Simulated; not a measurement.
A set of 12 reactions (silylene extrusion), with CCSD(T)/CBS values in kJ/mol:

```json
{"reaction": "`CO[Si@H](O)C[Si@@H](Cl)OC` → `CO[SiH](C)Cl` + `CO[Si]O`", "ΔE": "150.9"}
{"reaction": "`C=C(F)O[SiH2]C` → `C=C(O)F` + `C[SiH]`", "ΔE": "329.7"}
{"reaction": "`[SiH3]O[SiH2]Br` → `O[SiH3]` + `[SiH]Br`", "ΔE": "311.3"}
{"reaction": "`CCC[SiH2]S` → `CCC` + `[SiH]S`", "ΔE": "160.5"}
{"reaction": "`C[SiH](F)CCl` → `FCCl` + `C[SiH]`", "ΔE": "459.9"}
{"reaction": "`CC(F)[SiH2]N` → `CC(N)F` + `[SiH2]`", "ΔE": "285.2"}
{"reaction": "`BS[SiH2]C` → `BSC` + `[SiH2]`", "ΔE": "337.0"}
{"reaction": "`O[SiH](Br)O[SiH3]` → HBr + `O[Si]O[SiH3]`", "ΔE": "248.3"}
{"reaction": "`CO[SiH2]C` → CH₄ + `CO[SiH]`", "ΔE": "175.9"}
{"reaction": "`CO[SiH2][GeH3]` → `C[O][GeH3]` + `[SiH2]`", "ΔE": "314.3"}
{"reaction": "`O[SiH](F)N[SiH2]F` → `N[SiH](O)F` + `F[SiH]`", "ΔE": "279.6"}
{"reaction": "`C[Si@H](O)O[Si@@H](O)F` → `C[SiH](O)O` + `O[Si]F`", "ΔE": "283.2"}
```

Computed with an electronic-structure code on PBE0-D4/def2-TZVP structures; ΔE is electronic, products minus reactants. CCSD(T)/CBS is the MP2 limit (def2-TZVPP, def2-QZVPP) plus CCSD(T) − MP2 in def2-TZVPP, frozen cores. This one scheme is used for every species. DFT in def2-TZVPP. B3LYP here is the variant with VWN-RPA as its local correlation; programs differ in this. For Br, Ge outer-core shells are correlated without core-valence functions, which leaves a few kJ/mol of doubt a bond. Scalar relativity is left out up to krypton. Each species was taken in one conformer, which may not be the lowest.

**Question.** Give the mean, mean absolute and largest difference (level minus CCSD(T)/CBS, kJ/mol) for: PBE-D4, r2SCAN-D4, PBE0-D4, B3LYP-D4, ωB97X-V, B2PLYP, PBE, PBE0, B3LYP, CCSD/def2-TZVPP, CCSD(T)/def2-TZVPP, HF/def2-QZVPP, MP2/def2-QZVPP, MP2/CBS(def2). (Best estimate.)

**Answer.** The program gave:
```json
{"level": "PBE-D4", "mean": "-12.2", "mean absolute": "13.3", "largest": "-25.7"}
{"level": "r2SCAN-D4", "mean": "13.0", "mean absolute": "13.0", "largest": "21.8"}
{"level": "PBE0-D4", "mean": "3.5", "mean absolute": "5.4", "largest": "15.2"}
{"level": "B3LYP-D4", "mean": "-9.5", "mean absolute": "9.5", "largest": "-16.2"}
{"level": "ωB97X-V", "mean": "5.9", "mean absolute": "6.2", "largest": "10.4"}
{"level": "B2PLYP", "mean": "-10.4", "mean absolute": "10.4", "largest": "-16.8"}
{"level": "PBE", "mean": "-22.1", "mean absolute": "22.1", "largest": "-38.0"}
{"level": "PBE0", "mean": "-5.3", "mean absolute": "7.1", "largest": "-14.8"}
{"level": "B3LYP", "mean": "-25.3", "mean absolute": "25.3", "largest": "-33.6"}
{"level": "CCSD/def2-TZVPP", "mean": "-8.8", "mean absolute": "8.8", "largest": "-14.8"}
{"level": "CCSD(T)/def2-TZVPP", "mean": "-7.4", "mean absolute": "7.4", "largest": "-11.3"}
{"level": "HF/def2-QZVPP", "mean": "-8.9", "mean absolute": "11.9", "largest": "-26.3"}
{"level": "MP2/def2-QZVPP", "mean": "16.2", "mean absolute": "16.2", "largest": "23.6"}
{"level": "MP2/CBS(def2)", "mean": "19.0", "mean absolute": "19.0", "largest": "27.7"}
```

The largest T1 diagnostic in the set is 0.016, for `[SiH]S` (customary mark 0.02).

CCSD(T)/CBS is a level of theory with its own doubt, and the functionals carry their triple-zeta basis error, so these figures describe this set and don't rank the functionals.

Wall times of runs on species here (2 to 20 atoms): PBE-D4/def2-TZVPP single point (33 runs), 0.3 to 8.5 s each on 2 to 4 threads, plus one NVIDIA H100 GPU for 5 of the runs; r2SCAN-D4/def2-TZVPP single point (33 runs), 0.55 to 10 s each on 2 to 4 threads, plus one NVIDIA H100 GPU for 5 of the runs; wB97X-V/def2-TZVPP single point (33 runs), 0.7 to 12 s each on 2 to 4 threads, plus one NVIDIA H100 GPU for 5 of the runs; CCSD(T)/def2-QZVPP single point (11 runs), 2.1 s to 3.9 min each on 2 to 4 threads, plus one NVIDIA H100 GPU for 3 of the runs; CCSD(T)/def2-TZVPP single point (33 runs), 0.35 s to 4.6 min each on 2 to 4 threads, plus one NVIDIA H100 GPU for 8 of the runs; PBE0-D4/def2-TZVP vibrational analysis (26 runs), 0.9 s to 3 min each on 2 to 4 threads, plus one NVIDIA H100 GPU for one of the runs. They ran on various AMD EPYC, Arm Neoverse and Intel Xeon processors (where recorded). Some hosts and some GPUs were shared, and the program was a development build.
